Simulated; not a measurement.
Reactions of CH₃AlClFO, SMILES `C[O][Al]([F])[Cl]`.

Computed with an electronic-structure code on PBE0-D4/def2-TZVP structures; ΔE is electronic, products minus reactants. CCSD(T)/CBS adds triple-zeta CCSD(T) − MP2 to the extrapolated MP2 energy (def2 sets, frozen cores). This one scheme is used for every species. One conformer a species, not always the lowest.

Problem. Order these by ΔE at CCSD(T)/CBS, lowest first. (Estimate.)
A. `C[O][Al]([F])[Cl]` + `O[SiH](O)S` → `CO[SiH](O)S` + `[OH][Al]([F])[Cl]`
B. `C[O][Al]([F])[Cl]` + `COB(F)Cl` → `C[O][Al]([Cl])[O]C` + `FB(F)Cl`
C. `C[O][Al]([F])[Cl]` + `BNB` → `BN(B)C` + `[OH][Al]([F])[Cl]`

Solution. C (-0.27 eV), A (-0.06 eV), B (+0.52 eV).

Largest T1 diagnostic: 0.012, for `FB(F)Cl`.

Wall-clock times of runs on species here: PBE0-D4/def2-TZVP vibrational analysis (7 runs), 17 s to 2.8 min each. They ran on 2 threads of AMD EPYC 7R13 or Arm Neoverse V1 (where recorded). Some shared hosts; development build.
